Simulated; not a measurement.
Charge is removed step by step from the 6s down level of Hs+, starting from [Xe] 4f14 5d10 5f14 6s(up 1, down 1) 6p6 6d5 7s2. Calculated with a radial shooting solver on a logarithmic mesh with Libxc functionals: scalar-relativistic Kohn-Sham, PBE, spin-polarised, spherical densities, point nucleus; open shells are filled with parallel spins first (spin-orbit coupling, left out, can overturn this in heavy ions).

removed (e),E - E(0) (eV),eigenvalue (eV),E minus straight line (eV)
0,0.000,-114.62,0.000
0.1,11.516,-116.01,-0.647
0.2,23.172,-117.42,-1.154
0.3,34.969,-118.84,-1.520
0.4,46.910,-120.28,-1.743
0.5,58.995,-121.73,-1.821
0.6,71.225,-123.19,-1.754
0.7,83.603,-124.67,-1.539
0.8,96.129,-126.16,-1.176
0.9,108.80,-127.67,-0.664
1,121.63,-129.18,0.000

Removing the whole electron costs 121.63 eV by Delta-SCF, against 114.62 eV from minus the eigenvalue at the starting occupation. Slater's transition state (half an electron removed) gives 121.73 eV. Integrating minus the eigenvalue over the occupation (Janak's theorem) gives 121.79 eV. In this scalar-relativistic scheme the density is built from large components alone, so the theorem holds only approximately. The mean slope of the eigenvalue, de/dn, is 14.6 eV per electron.

Time and hardware: 11 timed runs behind this took 0.38 to 0.4 s of wall time each (median 0.39 s), on one thread (processor not recorded).
